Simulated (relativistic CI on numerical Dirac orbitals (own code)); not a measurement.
Radial Dirac CI calculation of Rn LXXVI.

Command:

```sh
python run_levels.py task.json out
```

Input:

```
atom Rn  Z=86  charge=75  electrons=11
nucleus A=222  rms_radius_fm=5.6915
hamiltonian dirac-coulomb  breit=on  qed=on  c_scale=1
orbitals kli  potential=per-configuration
slater_scale 1.2
correlation none
mixing on
grid step=0.0125 r_max=2
scf mixing=0.4 start=green max_iterations=30 tolerance=2e-08 node_fill=0.05
configurations
  [Ne] 3s
  [Ne] 3p
  [Ne] 3d
end
```

Output:

```
SCF 1: [Ne] 3s
 iter      energy (Ha)   residual   last orbital (Ha)
    1    -15892.488844   4.74e+00   -436.86952
    2    -15908.302243   2.83e+00   -412.64145
    3    -15916.900352   5.11e-02   -378.86410
    4    -15916.903084   8.76e-03   -378.74011
    5    -15916.903711   8.37e-05   -378.67033
    6    -15916.903710   1.11e-05   -378.67055
    7    -15916.903711   3.76e-07   -378.67047
    8    -15916.903711   9.37e-09   -378.67047
SCF 2: [Ne] 3p
 iter      energy (Ha)   residual   last orbital (Ha)
    1    -15865.217823   4.76e+00   -400.82104
    2    -15881.487677   2.84e+00   -376.44524
    3    -15890.296954   5.24e-02   -342.74706
    4    -15890.301494   9.36e-03   -342.62185
    5    -15890.301997   7.77e-05   -342.54837
    6    -15890.301997   1.01e-05   -342.54856
    7    -15890.301998   4.98e-07   -342.54849
    8    -15890.301998   8.06e-09   -342.54849
SCF 3: [Ne] 3d
 iter      energy (Ha)   residual   last orbital (Ha)
    1    -15842.835857   4.76e+00   -390.91254
    2    -15859.531999   2.84e+00   -364.47103
    3    -15868.539247   5.26e-02   -328.12636
    4    -15868.546491   9.42e-03   -327.91003
    5    -15868.546792   8.00e-05   -327.83208
    6    -15868.546793   9.75e-06   -327.83257
    7    -15868.546794   2.90e-07   -327.83256
    8    -15868.546794   5.68e-10   -327.83256
orbital energies (Ha): 1s -3885.3759  2s -915.0433  2p1/2 -894.4306  2p3/2 -790.2081  3s -378.6705
configuration averages (Ha): Dirac-Coulomb, Breit, QED
  3s                          -15916.903711   21.916141   19.633118
  3p                          -15890.301998   21.992430   19.340013
  3d                          -15868.546794   21.724558   19.286213
levels: no., configuration, term, J, E (cm-1), weight
   1 3s                     2S   1/2              0.0  1.00
   2 3p                     2P*  1/2        1646534.4  1.00
   3 3p                     2P*  3/2        7862934.6  1.00
   4 3d                     2D   3/2        9676341.7  1.00
   5 3d                     2D   5/2       11040615.9  1.00
lowest total energy -15875.354452 Ha
end: converged
```

Against the reference input this run has: iteration limit 30, Slater scale 1.2. The reference run ends at -15875.354452 Ha with Breit and QED terms. The change (iteration limit 30, Slater scale 1.2) leaves the energy and the levels as they were.
